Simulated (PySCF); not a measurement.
Isomers of CH3B3. Gas-phase values, no solvent. One relaxed conformer stands for each flexible species; it need not be the lowest. Strings in code marks are SMILES.

All values below come from ωB97X-D3(BJ)/def2-TZVP // PBE0-D3(BJ)/def2-TZVP in PySCF 2.14.0. All candidates: neutral, multiplicity 1. Excitations are Tamm–Dancoff values on a coarser integration grid. The basis has no diffuse functions, so Rydberg states are missing or too high.

```json
{
  "LUMO": "-1.79 eV",
  "S1 excitation (TDA)": "1.20 eV",
  "HOMO": "-9.40 eV"
}
```

Task: Identify which member has these values.
A) `BB1B=C1`
B) `CB1B=B1`
C) `BC1=BB1`
D) `B=BB=C`

Result: B, `CB1B=B1`. The others give `BC1=BB1`: -0.51 eV, 4.22 eV, -10.35 eV; `BB1B=C1`: -1.23 eV, 3.39 eV, -10.47 eV; `B=BB=C`: -1.95 eV, 0.27 eV, -8.44 eV
